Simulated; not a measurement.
Species: the lawrencium ion Lr6+. Configuration: [Rn] 5f11. Method: scalar-relativistic Kohn-Sham, PBE, spin-unpolarised, spherical densities, finite nucleus; Fermi nuclear charge, rms radius 5.95 fm (estimated from 0.836 A^(1/3) + 0.57 fm); computed with a radial shooting solver on a logarithmic mesh with Libxc functionals.

Unscreened Slater integrals over Kohn-Sham orbitals (eV).

F0(5f,5f): 27.262
F2(5f,5f): 13.816
F4(5f,5f): 9.1412
F6(5f,5f): 6.7597
F0(5f,6p): 20.568
F2(5f,6p): 8.7713
G2(5f,6p): 4.8806
G4(5f,6p): 3.7786
F0(5f,6s): 23.635
G3(5f,6s): 6.7777
F0(5f,5d): 30.454
F2(5f,5d): 15.138
F4(5f,5d): 9.9909
G1(5f,5d): 18.531
G3(5f,5d): 11.569
G5(5f,5d): 8.3060
F0(6p,6p): 17.873
F2(6p,6p): 9.8742
F0(6p,6s): 19.405
G1(6p,6s): 11.937
F0(6p,5d): 21.635
F2(6p,5d): 7.3971
G1(6p,5d): 2.0709
G3(6p,5d): 2.0252
F0(6s,6s): 21.679
F0(6s,5d): 25.362
G2(6s,5d): 4.4366
F0(5d,5d): 35.123
F2(5d,5d): 18.569
F4(5d,5d): 12.702

Derived for the open shells (J is the average intra-shell exchange parameter used in DFT+U). 5f: F4/F2 = 0.662, F6/F2 = 0.489, J = (286 F2 + 195 F4 + 250 F6)/6435 = 1.154 eV.

Time and hardware: the calculation behind this took 1.1 s of wall time on one thread (processor not recorded).
